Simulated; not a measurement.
The numbers below are computed, except where a source is named.
Ionisation of neutral thorium, [Rn] 6d2 7s2, to [Rn] 6d1 7s2 as the strength of local exchange is varied. Code: a radial shooting solver on a logarithmic mesh with Libxc functionals. Model: scalar-relativistic Kohn-Sham, Slater X-alpha exchange (alpha = 2/3 is LDA exchange), no correlation, spin-polarised, spherical densities, point nucleus; open shells are filled with parallel spins first (spin-orbit coupling, left out, can overturn this in heavy ions).

[
 {"alpha": "0.578", "E(Th) (hartree)": "-26367.1362", "exchange (hartree)": "-372.5505", "IE (eV)": "4.951", "-e of the level emptied (eV)": "2.093 (6d)", "<r> of it (bohr)": "3.310"},
 {"alpha": "0.584", "E(Th) (hartree)": "-26371.0332", "exchange (hartree)": "-376.4734", "IE (eV)": "5.000", "-e of the level emptied (eV)": "2.134 (6d)", "<r> of it (bohr)": "3.300"},
 {"alpha": "0.667", "E(Th) (hartree)": "-26425.0012", "exchange (hartree)": "-430.8559", "IE (eV)": "5.697", "-e of the level emptied (eV)": "2.729 (6d)", "<r> of it (bohr)": "3.176"},
 {"alpha": "0.742", "E(Th) (hartree)": "-26473.8621", "exchange (hartree)": "-480.1839", "IE (eV)": "6.361", "-e of the level emptied (eV)": "3.307 (6d)", "<r> of it (bohr)": "3.077"},
 {"alpha": "0.782", "E(Th) (hartree)": "-26499.9580", "exchange (hartree)": "-506.5648", "IE (eV)": "6.729", "-e of the level emptied (eV)": "3.630 (6d)", "<r> of it (bohr)": "3.029"},
 {"alpha": "0.813", "E(Th) (hartree)": "-26520.1999", "exchange (hartree)": "-527.0447", "IE (eV)": "7.019", "-e of the level emptied (eV)": "3.888 (6d)", "<r> of it (bohr)": "2.993"}
]

NIST Atomic Spectra Database: 6.307 eV (measured). The Delta-SCF value meets it near alpha = 0.74. Open shells are spherical and high-spin; term and fine-structure splittings are not resolved. Spin-orbit splitting is averaged out at the scalar-relativistic level.

Time and hardware: 12 timed runs behind this needed 0.27 to 0.29 s of wall time each (median 0.28 s), on one thread (processor not recorded).
